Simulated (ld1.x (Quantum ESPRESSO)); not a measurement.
**Building the PAW potential for copper (LDA (PZ), scalar-relativistic).**

Cu, PAW, made with ld1.x (Quantum ESPRESSO) 7.5 (LDA (PZ), scalar-relativistic). Core [Ne], reference 3s2 3p6 3d10 4s0.75 4p0.25. Waves: 3s (bound): rcut 1.15, rcutus 1.50 bohr; 4s (bound): rcut 1.15, rcutus 1.50 bohr; 3p (bound): rcut 1.05, rcutus 1.20 bohr; 4p (bound): rcut 1.05, rcutus 1.20 bohr; 3d (bound): rcut 1.15, rcutus 1.55 bohr; 3d channel at 3.65 Ry: rcut 1.15, rcutus 1.55 bohr. Local part: all-electron potential smoothed inside 1.15 bohr (lloc = -1). Core correction: Bessel-smoothed model core inside 1.00 bohr. Augmentation charge: BG, radius 0.95 bohr.

All-electron outer shells of the reference configuration (LDA (PZ), scalar-relativistic, ld1.x):

```csv
shell,level (eV),outermost node (bohr),outermost maximum (bohr)
2s,-1060.95,0.07,0.20
2p,-916.99,–,0.16
3s,-114.73,0.29,0.61
3p,-72.62,0.26,0.62
3d,-5.90,–,0.60
4s,-5.29,0.89,2.24
4p,-1.14,0.97,3.43
```

Results:

```
Configuration tests                       : test run stopped at test 4 of 9 (negative rho), 1 before it not solved; not counted: 3s2 3p6 3d9 4s0 4p0 (solver errors, printed error -4620 eV)
Lowest eigenvalue of the overlap operator : -0.09 (s channel); it is negative, so in a basis up to 400 Ry S is not positive definite and the file is unfit for use
```

The ghost test of this file was not conclusive. Its overlap operator is not positive definite in a basis up to 400 Ry (lowest eigenvalue s -0.09), so the file is unfit for use: the generalised eigenproblem breaks down once the basis is large enough, and its test numbers describe a broken file.

Generation and tests took about 4 s on one core of a shared server CPU.
